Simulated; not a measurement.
All-electron atom: Yb I in [Kr] 4d10 4f14 5s1.75 5p6 6s2 6p0.25 (fractional occupations, a model configuration). Method: non-relativistic Kohn-Sham, SCAN, spin-unpolarised, spherical densities, point nucleus; meta-GGA in the generalised Kohn-Sham scheme; relativity is left out, which matters for an element this heavy; computed with a radial shooting solver on a logarithmic mesh with Libxc functionals.

Unscreened Slater integrals over Kohn-Sham orbitals (eV).

\begin{tabular}{lr}
integral & value \\ \hline
F0(6p,6p) & 4.6470 \\
F2(6p,6p) & 2.4893 \\
F0(6p,6s) & 5.1661 \\
G1(6p,6s) & 3.2485 \\
F0(6p,4f) & 6.1771 \\
F2(6p,4f) & 0.49874 \\
G2(6p,4f) & 0.12642 \\
G4(6p,4f) & 0.11144 \\
F0(6p,5p) & 5.9924 \\
F2(6p,5p) & 1.0703 \\
G0(6p,5p) & 0.19796 \\
G2(6p,5p) & 0.25498 \\
F0(6s,6s) & 5.9755 \\
F0(6s,4f) & 7.8818 \\
G3(6s,4f) & 0.20146 \\
F0(6s,5p) & 7.5600 \\
G1(6s,5p) & 0.46052 \\
F0(4f,4f) & 34.600 \\
F2(4f,4f) & 16.153 \\
F4(4f,4f) & 10.081 \\
F6(4f,4f) & 7.2376 \\
F0(4f,5p) & 20.043 \\
F2(4f,5p) & 6.3396 \\
G2(4f,5p) & 3.1408 \\
G4(4f,5p) & 2.4253 \\
F0(5p,5p) & 16.417 \\
F2(5p,5p) & 8.7859 \\
\end{tabular}

Derived for the open shells (J is the average intra-shell exchange parameter used in DFT+U). 6p: J = F2/5 = 0.4979 eV.

The calculation behind this needed 0.39 s of wall time on one thread (processor not recorded).
